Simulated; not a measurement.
```yaml
crystal:
  periodic: [false, false, false]
  atoms:
    - {symbol: Ge, position_ang: [-1.521700, -1.087984, -1.129689]}
    - {symbol: Ge, position_ang: [1.610191, 1.210067, -0.439687]}
    - {symbol: Ge, position_ang: [-0.979420, 1.427086, 1.472332]}
    - {symbol: O, position_ang: [-2.989571, -0.441344, 0.319650]}
    - {symbol: O, position_ang: [2.720172, 1.522721, -1.631208]}
    - {symbol: O, position_ang: [-1.594505, -0.549262, 0.839209]}
    - {symbol: O, position_ang: [2.096260, 0.672069, 1.291677]}
    - {symbol: O, position_ang: [1.395528, -0.931553, -0.856600]}
    - {symbol: O, position_ang: [-2.596611, 1.964404, 0.571500]}
    - {symbol: O, position_ang: [2.982839, -0.484009, 1.155138]}
    - {symbol: O, position_ang: [-1.670437, -2.847450, -0.788306]}
    - {symbol: O, position_ang: [-0.041672, 1.741337, -0.150055]}
    - {symbol: H, position_ang: [1.884798, -0.938234, -1.709444]}
    - {symbol: H, position_ang: [3.858583, -0.054782, 1.029392]}
    - {symbol: H, position_ang: [-2.309412, 2.349824, -0.284579]}
    - {symbol: H, position_ang: [-1.885992, -3.040252, 0.146010]}
    - {symbol: H, position_ang: [-3.047250, 0.650809, 0.325528]}
    - {symbol: H, position_ang: [2.088210, -1.163458, -0.160849]}
basis:
  gaussian: {orbitals: def2-TZVP}
magnetization: {spin_polarized: true, initial_magnetization: 2}
hamiltonian: {xc: pbe0, dispersion: d4}
scf: {omitted_lower_state_checks: [starts]}
output: {orbitals: {seedname: orbitals}}
```

```sh
$ dft run in.yaml --threads 4 --pin off --events-out ev --progress --plain --max-ram 6963MiB
```

Problem. Does this run fit into the memory that it is given?

Solution. No. It has 459 basis functions, and the program plans for 9 GiB where 7 GiB are given.

Timing: the PBE0-D4/def2-TZVP single point behind this (18 atoms in its input) lasted 19 s of wall time on 4 threads of Intel Xeon at 2.5 GHz. The host was shared with other jobs. The program was a development build.
